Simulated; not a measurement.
Reactions of `CS[SiH](O)S`.

Calculated with an electronic-structure code (gas phase, PBE0-D4/def2-TZVP geometries, no zero-point term in ΔE). CCSD(T)/CBS adds triple-zeta CCSD(T) − MP2 to the extrapolated MP2 energy (def2 sets, frozen cores). Elements past krypton have def2 core potentials. For Ge, Mo outer-core shells are correlated without core-valence functions, which leaves a few kJ/mol of doubt a bond. Scalar relativity is left out up to krypton. Each species was taken in one conformer, which may not be the lowest.

Problem. Order these by ΔE at CCSD(T)/CBS, lowest first. (Estimate.)
A. `CS[SiH](O)S` + `[CH3][Zn][CH2]O` → `CS[SiH](O)O` + `[CH3][Zn][CH2]S`
B. `CS[SiH](O)S` + `[O]=[Mo]([OH])([OH])([Cl])[Cl]` → `C[O][Mo](=[O])([OH])([Cl])[Cl]` + `O[SiH](S)S`
C. `CS[SiH](O)S` + `NBS` → `CS[SiH](N)O` + `SBS`
D. `CS[SiH](O)S` + `[OH][GeH]` → `O[SiH](O)S` + `C[S][GeH]`
E. `CS[SiH](O)S` + `O[SiH](F)[SiH2]F` → `CS[SiH](F)S` + `O[SiH2][SiH](O)F`
F. `CS[SiH](O)S` + `C[NH][AlH][SH]` → `CS[SiH2]S` + `C[NH][Al]([OH])[SH]`
G. `CS[SiH](O)S` + `CC1=COC1` → `CS[SiH](C)S` + `OC1=COC1`
H. `CS[SiH](O)S` + `C#CC(=C)[SiH3]` → `O[SiH]([SiH3])S` + `C#CC(=C)SC`

Solution. A (-1.20 eV), D (-0.85 eV), F (-0.33 eV), E (0.00 eV), B (+0.19 eV), C (+0.41 eV), H (+1.12 eV), G (+1.58 eV).

Largest T1 diagnostic: 0.024, for `[O]=[Mo]([OH])([OH])([Cl])[Cl]`.

Wall-clock times of runs on species here: PBE0-D4/def2-TZVP vibrational analysis (17 runs), 14 s to 10 min each. They ran on 2 to 4 threads of various AMD EPYC and Arm Neoverse processors (where recorded), plus one NVIDIA H100 GPU for one of the runs. Some shared hosts and GPUs; development build.
